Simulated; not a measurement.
Results of a calculation; reference values are marked as such.
Ionisation of the berkelium ion Bk2+, [Rn] 5f9, to [Rn] 5f8 as the strength of local exchange is varied. Level of theory: scalar-relativistic Kohn-Sham, Slater X-alpha exchange (alpha = 2/3 is LDA exchange), no correlation, spin-polarised, spherical densities, point nucleus; open shells are filled with parallel spins first (spin-orbit coupling, left out, can overturn this in heavy ions) (a radial shooting solver on a logarithmic mesh with Libxc functionals).

| alpha | E(Bk2+) (hartree) | exchange (hartree) | IE (eV) | -e of the level emptied (eV) | <r> of it (bohr) |
|---|---|---|---|---|---|
| 0.564 | -31974.1971 | -416.9781 | 19.324 | 12.897 (5f) | 1.293 |
| 0.59 | -31993.6006 | -436.4814 | 19.795 | 13.307 (5f) | 1.284 |
| 0.667 | -32051.1380 | -494.3846 | 21.238 | 14.578 (5f) | 1.259 |
| 0.833 | -32175.5514 | -619.9433 | 24.579 | 17.587 (5f) | 1.211 |
| 0.888 | -32216.8845 | -661.7629 | 25.752 | 18.659 (5f) | 1.196 |
| 0.912 | -32234.9381 | -680.0455 | 26.274 | 19.138 (5f) | 1.190 |
| 0.977 | -32283.8863 | -729.6647 | 27.717 | 20.469 (5f) | 1.175 |

NIST Atomic Spectra Database: 21.6 +/- 0.4 eV (semi-empirical). The Delta-SCF value meets it near alpha = 0.68. Open shells are spherical and high-spin; term and fine-structure splittings are not resolved. Spin-orbit splitting is averaged out at the scalar-relativistic level.

Time and hardware: 14 timed runs behind this needed 0.39 to 0.55 s of wall time each (median 0.43 s), on one thread (processor not recorded).
